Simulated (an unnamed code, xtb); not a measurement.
## Isomers of C4H11Sb in order of energy

8 gas-phase structures of C4H11Sb, found in a search over its isomers (lower ones may exist). Each was relaxed with GFN2-xTB; where two conformers were screened, the lower at r2SCAN-D4/def2-SVP//GFN2-xTB is listed:

A. `CC[CH2][SbH][CH3]`, a singlet
B. `CCC[CH2][SbH2]`, a singlet
C. `[CH3][SbH][CH](C)C`, a singlet
D. `C[CH2][SbH][CH2]C`, a singlet
E. `C[CH2][Sb]([CH3])[CH3]`, a singlet
F. `CC[C@H](C)[SbH2]`, a singlet
G. `C[C](C)(C)[SbH2]`, a singlet
H. `CC(C)[CH2][SbH2]`, a singlet

Task: Estimate their order in r2SCAN-D4/def2-SVP//GFN2-xTB energy at these geometries, lowest first.

Result: Calculated order at r2SCAN-D4/def2-SVP//GFN2-xTB: E (0.0), C (12.0), A (12.4), G (16.5), H (16.9), D (18.9), B (20.6), F (23.4) kJ/mol. Less than 1 kcal/mol parts C and A; A and G; G and H; H and D; D and B; B and F, so the order within those pairs means little.

Energies above the lowest of each column, in kJ/mol; the last columns are at r2SCAN-D4/def2-SVP geometries and were run for some of them only (a dash: not run or not comparable):

```json
{"structure": "E", "GFN2-xTB": "23.8", "HF/STO-3G": "0.0", "r2SCAN-D4/def2-SVP//GFN2-xTB": "0.0", "r2SCAN-D4/def2-SVP": "0.0", "CCSD(T)/def2-SVP + ΔMP2/def2-TZVPP": "0.0"}
{"structure": "C", "GFN2-xTB": "15.9", "HF/STO-3G": "42.7", "r2SCAN-D4/def2-SVP//GFN2-xTB": "12.0", "r2SCAN-D4/def2-SVP": "11.8", "CCSD(T)/def2-SVP + ΔMP2/def2-TZVPP": "21.8"}
{"structure": "A", "GFN2-xTB": "17.3", "HF/STO-3G": "35.6", "r2SCAN-D4/def2-SVP//GFN2-xTB": "12.4", "r2SCAN-D4/def2-SVP": "12.1", "CCSD(T)/def2-SVP + ΔMP2/def2-TZVPP": "23.2"}
{"structure": "G", "GFN2-xTB": "0.0", "HF/STO-3G": "81.0", "r2SCAN-D4/def2-SVP//GFN2-xTB": "16.5", "r2SCAN-D4/def2-SVP": "–", "CCSD(T)/def2-SVP + ΔMP2/def2-TZVPP": "–"}
{"structure": "H", "GFN2-xTB": "4.1", "HF/STO-3G": "63.0", "r2SCAN-D4/def2-SVP//GFN2-xTB": "16.9", "r2SCAN-D4/def2-SVP": "–", "CCSD(T)/def2-SVP + ΔMP2/def2-TZVPP": "–"}
{"structure": "D", "GFN2-xTB": "25.4", "HF/STO-3G": "45.8", "r2SCAN-D4/def2-SVP//GFN2-xTB": "18.9", "r2SCAN-D4/def2-SVP": "–", "CCSD(T)/def2-SVP + ΔMP2/def2-TZVPP": "–"}
{"structure": "B", "GFN2-xTB": "12.6", "HF/STO-3G": "58.7", "r2SCAN-D4/def2-SVP//GFN2-xTB": "20.6", "r2SCAN-D4/def2-SVP": "–", "CCSD(T)/def2-SVP + ΔMP2/def2-TZVPP": "–"}
{"structure": "F", "GFN2-xTB": "11.7", "HF/STO-3G": "76.1", "r2SCAN-D4/def2-SVP//GFN2-xTB": "23.4", "r2SCAN-D4/def2-SVP": "–", "CCSD(T)/def2-SVP + ΔMP2/def2-TZVPP": "–"}
```

CCSD(T)/def2-SVP + ΔMP2/def2-TZVPP puts E lowest of those it was run on; GFN2-xTB picks G. Flexible structures stand in one conformer each, not always the lowest. Frequencies (r2SCAN-D4/def2-SVP) were run for A, C, E alone. The ΔMP2 step shifts differences by up to 16.2 kJ/mol, which makes them less sure. Atoms past krypton carry core potentials in the def2 sets, without spin–orbit terms. ΔMP2 is the change of the MP2 energy from the smaller to the larger basis.

Over these structures GFN2-xTB departs from r2SCAN-D4/def2-SVP//GFN2-xTB by 11.0 kJ/mol on average once a common shift is removed. The r2SCAN-D4/def2-SVP//GFN2-xTB energy: about 3 s on a shared host (unnamed code, xtb 6.7.1).

Hardware for the timed runs behind this: 2 threads of Arm Neoverse V2. The machines were shared, and the unnamed code was a development build.
